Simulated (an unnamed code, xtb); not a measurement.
## Ranking isomers of C3H8Be

3 gas-phase structures of C3H8Be, found in a search over its isomers (lower ones may exist). Each was relaxed with GFN2-xTB; where two conformers were screened, the lower at r2SCAN-D4/def2-SVP is listed:

A. `[BeH][CH2]CC`, a singlet
B. `[CH3][Be][CH2]C`, a singlet
C. `[BeH][CH](C)C`, a singlet

**Question.** Estimate their order in r2SCAN-D4/def2-SVP energy at these geometries, lowest first.

**Answer.** Calculated order at r2SCAN-D4/def2-SVP: B (0.0), A (11.9), C (17.9) kcal/mol.

Energies above the lowest of each column, in kcal/mol; the last columns are at B3LYP-D3(BJ)/def2-SVP geometries (a dash: not run or not comparable):

```tsv
structure	GFN2-xTB	HF/STO-3G	r2SCAN-D4/def2-SVP	B3LYP-D3(BJ)/def2-SVP	CCSD(T)/def2-TZVP
B	28.3	0.0	0.0	0.0	0.0
A	0.0	7.0	11.9	10.5	10.9
C	1.7	16.0	17.9	13.5	–
```

CCSD(T)/def2-TZVP puts B lowest of those it was run on; GFN2-xTB picks A. Flexible structures stand in one conformer each, not always the lowest. B keeps a small imaginary mode. Frequencies (B3LYP-D3(BJ)/def2-SVP) were run for A, B alone.

Programs: unnamed code, xtb 6.7.1.

Wall times with 12 atoms in the input: unnamed code (13 runs), 0.31 s to 3.5 min each. They ran on 2 threads of Intel Xeon at 2.5 GHz (Skylake/Cascade Lake). The hosts were shared, so the times are rough. The unnamed code was a development build.
